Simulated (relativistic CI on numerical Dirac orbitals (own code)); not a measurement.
## Hs LXI: q coefficients and field-shift factors

Calculated at this level of theory: Dirac-Coulomb-Breit CI, separate exchange-only KLI orbitals for each configuration, derivatives by finite differences, unscaled Slater integrals, QED left out (own radial code, finite nucleus).

CI space (outside the closed core [Ar] 3d10): 4s²4p⁶4d¹⁰4f², 4s²4p⁶4d⁹4f³, 4s²4p⁵4d¹⁰4f³, 4s²4p⁶4d¹⁰4f5s, 4s²4p⁶4d¹⁰4f5p, 4s²4p⁶4d¹⁰5s², 4s4p⁶4d¹⁰4f³, 4s²4p⁶4d⁹4f²5s. Levels of other configurations are missing.

With x = (α/α₀)² − 1 an excitation energy changes as ω = ω₀ + qx; K = 2q/ω₀ is the relative enhancement. Terms are leading LS components, so labels can repeat. The field-shift factor is F = δν/δ⟨r²⟩ for the transition from the lowest level.

Lowest level 4s²4p⁶4d¹⁰4f² ³H4.

```csv
Level,ω₀ (cm⁻¹),q (cm⁻¹),K,F (GHz/fm²)
4s²4p⁶4d¹⁰4f² ³F2,51005,6165,0.242,3.46
4s²4p⁶4d¹⁰4f² ³P0,185519,15370,0.166,13
4s²4p⁶4d¹⁰4f² ³H5,294764,280900,1.91,79.8
4s²4p⁶4d¹⁰4f² ¹G4,319666,281000,1.76,80.9
4s²4p⁶4d¹⁰4f² ³F3,324113,283800,1.75,81.6
4s²4p⁶4d¹⁰4f² ¹I6,384048,285500,1.49,85.9
4s²4p⁶4d¹⁰4f² ³P2,388230,282200,1.45,84.4
4s²4p⁶4d¹⁰4f² ³P1,426156,287500,1.35,87.2
4s²4p⁶4d¹⁰4f² ³H6,620370,552600,1.78,159
4s²4p⁶4d¹⁰4f² ³F4,627670,564200,1.8,162
4s²4p⁶4d¹⁰4f² ¹D2,701275,564100,1.61,165
4s²4p⁶4d¹⁰4f² ¹S0,837074,558400,1.33,171
4s²4p⁶4d⁹4f³ ⁵H°4,3004201,33500,0.0223,381
```

At this charge energies of transitions that change n are usually good to better than 1 %, and those within a shell (Δn = 0) to a few per cent.
